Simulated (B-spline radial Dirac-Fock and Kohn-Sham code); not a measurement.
# Relativistic shifts of the levels of U⁶⁺

System: U⁶⁺ in the configuration [Xe] 4f14 5d10 6s2 6p6.

Both columns are ΔSCF binding energies of the configuration average from a radial B-spline solver: non-relativistic Hartree-Fock with a point nucleus, and Dirac-Fock with a finite nucleus and the Coulomb interaction alone, averaged over the two j levels with weights 2j+1.

| shell | Hartree-Fock (eV) | Dirac-Fock (eV) | shift (eV) | shift (%) |
| --- | --- | --- | --- | --- |
| 1s | 101133.2 | 116413.3 | +15280.12 | +15.11 |
| 2s | 17741.4 | 21952.6 | +4211.22 | +23.74 |
| 2p | 17140.4 | 18586.6 | +1446.19 | +8.44 |
| 3s | 4587.6 | 5666.9 | +1079.31 | +23.53 |
| 3p | 4294.5 | 4705.4 | +410.82 | +9.57 |
| 3d | 3752.9 | 3718.5 | -34.34 | -0.92 |
| 4s | 1252.2 | 1541.5 | +289.32 | +23.11 |
| 4p | 1116.0 | 1218.7 | +102.68 | +9.20 |
| 4d | 863.8 | 847.6 | -16.14 | -1.87 |
| 4f | 513.1 | 471.5 | -41.62 | -8.11 |
| 5s | 347.0 | 414.2 | +67.20 | +19.37 |
| 5p | 291.4 | 309.9 | +18.49 | +6.35 |
| 5d | 192.1 | 183.3 | -8.81 | -4.59 |
| 6s | 109.7 | 124.5 | +14.78 | +13.47 |
| 6p | 89.42 | 92.52 | +3.10 | +3.47 |

Relativity binds 1s, 2s, 2p, 3s, 3p, 4s, 4p, 5s, 5p, 6s, 6p more strongly, among those listed most of all 2s in relative terms, and 3d, 4d, 4f, 5d more weakly, because the contracted s and p shells screen the nucleus better.

Values without a named source are computed, but for edge energies of neutral atoms, which are taken from tables.
